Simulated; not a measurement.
Q: Neutral neptunium, 93 electrons, occupied as [Rn] 5f4 6d1 7s2. All-electron calculation, Dirac Kohn-Sham, PBEsol, spin-unpolarised, spherical densities, point nucleus; open shells fill j = l - 1/2 first. Program: a radial shooting solver on a logarithmic mesh with Libxc functionals. Some entries of the table are withheld. Estimate them.

orbital,occ.,eigenvalue (hartree),<r^2> (bohr^2)
1s1/2,2,-4369.509,0.0002535
2s1/2,2,-819.3846,0.003729
2p1/2,2,-790.1966,(1)
2p3/2,4,-641.7266,(2)
3s1/2,2,-207.5622,(3)
3p1/2,2,-194.3368,0.02168
3p3/2,4,-160.0297,0.02779
3d3/2,4,-139.2514,0.02082
3d5/2,6,-132.3356,0.02244
4s1/2,2,(4),0.1118
4p1/2,2,-47.25943,(5)
4p3/2,4,-38.26233,(6)
4d3/2,4,-28.80913,0.1377
4d5/2,6,-27.16103,0.1464
4f5/2,6,-14.72763,0.1392
4f7/2,8,-14.29408,0.1435
5s1/2,2,-11.89674,0.4772
5p1/2,2,-9.56290,0.5177
5p3/2,4,-7.40099,0.6456
5d3/2,4,-3.99556,0.8150
5d5/2,6,-3.67442,0.8700
6s1/2,2,(7),2.318
6p1/2,2,-1.13779,2.924
6p3/2,4,-0.78619,3.901
5f5/2,4,-0.15831,2.484
7s1/2,2,-0.15693,(8)
5f7/2,0,-0.12334,2.706
6d3/2,1,-0.09152,11.89
6d5/2,0,-0.07297,13.86

A: 
(1) 2p1/2 <r^2> (bohr^2): 0.002566
(2) 2p3/2 <r^2> (bohr^2): 0.003730
(3) 3s1/2 <r^2> (bohr^2): 0.02414
(4) 4s1/2 eigenvalue (hartree): -53.22650
(5) 4p1/2 <r^2> (bohr^2): 0.1114
(6) 4p3/2 <r^2> (bohr^2): 0.1387
(7) 6s1/2 eigenvalue (hartree): -1.81458
(8) 7s1/2 <r^2> (bohr^2): 18.11

Time and hardware: the run behind this took 0.32 s on one thread (processor not recorded).
